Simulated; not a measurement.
Numerical settings for the neptunium ion Np+, [Rn] 5f4 6d1 7s1. Method: Dirac Kohn-Sham, BLYP, spin-unpolarised, spherical densities, point nucleus; open shells fill j = l - 1/2 first; computed with a radial shooting solver on a logarithmic mesh with Libxc functionals. The defaults (mesh step 0.008 in ln r, mesh end at 40 bohr or more with all orbitals vanishing there, Anderson mixing 0.5 over 9 steps, residual threshold near 1e-9 with the energy settled to 1e-9 hartree or 1e-11 of itself, here a cap of 66 iterations) give E = -28880.589 hartree and 6d3/2 at -8.037 eV in 15 iterations. Run on one thread of a shared host, so times are rough (Arm Neoverse V1): 0.25 s of CPU time, 0.25 s wall, 15 iterations on 2686 mesh points. Changes against that run (0 stands for a change within the tolerance of the run):

setting                    iterations  converged  E (mhartree)  e(6d3/2) (meV)  CPU (s)
mesh step in ln r 0.12              4         no      diverged               -     0.01
mesh step in ln r 0.08              2         no      diverged               -     0.07
mesh step in ln r 0.03             15        yes       +0.0252               0     0.08
residual threshold 0.1             10        yes             0          +0.515      0.2
residual threshold 1e-13           21        yes             0               0      0.3
mixing 0.01                        33        yes             0               0     0.48
linear mixing, mixing 0.5          30        yes             0               0     0.39
linear mixing, mixing 1            66         no     +1.35e+06       +7.12e+03      3.5
mixing history 3                   17        yes             0               0     0.26
iteration cap 8                     8         no             0           +1.83     0.15

No run marked as converged misses the energy by more than 1 mhartree. A mesh that ends early acts as a hard wall.
